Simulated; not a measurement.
Consider the formal exchange of groups at the Si–O bond: `[SiH3][O][AlH][SiH3]` + `F/C=C\S` → `F/C=C(\[SiH3])S` + `[OH][AlH][SiH3]`.

Program: an electronic-structure code. Geometries: PBE0-D4/def2-TZVP. ΔE: electronic, gas phase. CBS: MP2 limit from def2 TZ/QZ plus the TZ coupled-cluster correction, frozen cores. Double bonds are as drawn, so ΔE can hold a change between cis and trans. DFT in def2-TZVPP. B3LYP here is the variant with VWN-RPA as its local correlation; programs differ in this. Each species was taken in one conformer, which may not be the lowest.

| level | ΔE (kJ/mol) | difference from CCSD(T)/CBS |
| --- | --- | --- |
| PBE0-D4 | 105.8 | -6.5 |
| B3LYP-D4 | 114.7 | 2.4 |
| ωB97X-V | 112.2 | -0.1 |
| ωB97M-V | 111.0 | -1.3 |
| PBE | 100.3 | -12.0 |
| B3LYP | 118.9 | 6.6 |
| SCS-MP2/def2-TZVPP | 116.6 | 4.3 |
| MP2/def2-QZVPP | 112.0 | -0.3 |
| MP2/CBS(def2) | 111.2 | -1.1 |
| CCSD/CBS(def2) | 117.2 | 4.9 |
| CCSD(T)/CBS | 112.3 | 0 |

Largest T1 diagnostic among the species: 0.014.

The D4 term adds −4.1 kJ/mol with B3LYP and −2.0 kJ/mol with PBE0; it sums over pairs of atoms, weighted by their polarisabilities, and B3LYP, whose exchange is more repulsive, gets the larger term. From PBE to PBE0 (25 % exact exchange), in def2-TZVPP and without D4, ΔE moves by +7.6 kJ/mol.

CCSD(T)/CBS has its own doubt, a few kJ/mol and more with outer-core shells, so smaller differences from it don't rank the levels.

Wall times of runs on species here (7 to 11 atoms): PBE0-D4/def2-TZVPP single point (4 runs), 1.9 to 4 s each on 2 to 4 threads; PBE0-D4/def2-TZVP vibrational analysis (2 runs), 62 to 72 s each on 2 threads. They ran on Arm Neoverse V1 or Arm Neoverse V2. The hosts were shared, so the times are rough. The program was a development build.
